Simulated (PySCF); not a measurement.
The dipole of `COc1c(C)ccc2c1CC2` from its density and from atomic charges.

Coordinates (GFN2-xTB, Å) and charges (e) from the PBE0/pcSseg-1 density (PySCF):

```tsv
atom	x	y	z	Mulliken	IAO	Hirshfeld	ESP-fitted
C1	1.735	1.629	1.369	-0.0225	-0.2021	-0.0332	-0.3073
O2	1.727	0.284	0.960	-0.5026	-0.3348	-0.1003	-0.1427
C3	0.627	-0.146	0.274	+0.3311	+0.1782	+0.0659	+0.0370
C4	0.628	-1.499	-0.134	-0.3991	-0.0159	-0.0115	+0.1423
C5	1.818	-2.339	0.217	-0.1021	-0.4203	-0.1256	-0.4434
C6	-0.441	-2.031	-0.835	-0.0228	-0.1563	-0.0587	-0.2592
C7	-1.569	-1.283	-1.180	-0.0659	-0.1894	-0.0726	-0.3525
C8	-1.549	0.025	-0.776	-0.1760	+0.0077	-0.0093	+0.0774
C9	-0.486	0.590	-0.069	-0.2384	-0.0810	-0.0347	+0.0606
C10	-1.159	1.944	-0.001	-0.0915	-0.2625	-0.0691	-0.2134
C11	-2.336	1.308	-0.789	-0.0790	-0.2683	-0.0684	-0.1270
H12	1.684	2.307	0.512	+0.1066	+0.1343	+0.0432	+0.1401
H13	2.677	1.779	1.893	+0.1312	+0.1624	+0.0544	+0.1463
H14	0.905	1.844	2.048	+0.1066	+0.1343	+0.0430	+0.1401
H15	1.936	-2.386	1.299	+0.1267	+0.1538	+0.0397	+0.1247
H16	1.711	-3.348	-0.174	+0.1057	+0.1406	+0.0427	+0.1324
H17	2.724	-1.892	-0.188	+0.1264	+0.1542	+0.0393	+0.1235
H18	-0.393	-3.070	-1.126	+0.0701	+0.1453	+0.0445	+0.1860
H19	-2.386	-1.725	-1.729	+0.0609	+0.1503	+0.0469	+0.2010
H20	-1.422	2.286	0.999	+0.1335	+0.1400	+0.0391	+0.0893
H21	-0.646	2.747	-0.529	+0.1334	+0.1400	+0.0391	+0.0889
H22	-2.506	1.732	-1.778	+0.1338	+0.1448	+0.0426	+0.0779
H23	-3.282	1.272	-0.250	+0.1338	+0.1447	+0.0426	+0.0781
```

What dipole does each set of charges give (1 e·Å = 4.803 D), and what does the density give?

The full density gives (-0.16, 1.64, 0.41) D, 1.70 D in size; dipole vectors point from the negative to the positive end.

| scheme | μx | μy | μz | size (D) | share of the full size (%) | angle to the full dipole (°) |
| --- | --- | --- | --- | --- | --- | --- |
| Mulliken | -0.81 | 4.07 | 0.82 | 4.23 | 249 | 6 |
| IAO | -0.33 | 1.73 | 0.35 | 1.79 | 105 | 6 |
| Hirshfeld | 0.21 | 1.24 | 0.48 | 1.34 | 79 | 16 |
| ESP-fitted | -0.20 | 1.66 | 0.41 | 1.72 | 101 | 1 |

Which set comes closest?

Length of the difference vector: ESP-fitted 0.04 D, IAO 0.20 D, Hirshfeld 0.55 D, Mulliken 2.55 D. Closest: ESP-fitted. ESP charges are fitted to the potential around the molecule, whose slowest-falling term is the dipole's. 

What is left for the Hirshfeld atoms' own dipoles?

The Hirshfeld atoms' densities add up to the full density, so μ = Σ q r + Σ (atomic dipoles). The atomic dipoles sum to (-0.16, 1.64, 0.41) − (0.21, 1.24, 0.48) = (-0.37, 0.40, -0.07) D, 0.55 D in size.

With the origin at the mean of the coordinates, (0.000, 0.001, 0.000) Å, which are the largest single terms, by size, of the Mulliken dipole along the direction of the full one?

C4 +2.95, H16 -1.75, H20 +1.66, H21 +1.66, H15 -1.32 D; all 23 atoms together +4.21 D. The single terms depend on the origin, their sum doesn't.

Give the size of the full dipole in other units.

1.70 D = 0.669 au = 0.354 e·Å = 5.68 × 10⁻³⁰ C·m.

The structure is a single GFN2-xTB conformer in the gas phase; no vibrational or solvent corrections.

The values belong to the conformer `[CH3:1][O:2][c:3]1[c:4]([CH3:5])[cH:6][cH:7][c:8]2[c:9]1[CH2:10][CH2:11]2`: C1–O2–C3–C4 180°.

The PBE0/pcSseg-1 NMR shielding run behind this (23 atoms in its input) took 57 s on one thread of Arm Neoverse V1, with a peak memory of 1.2 GiB. The host was shared, so the time is rough.
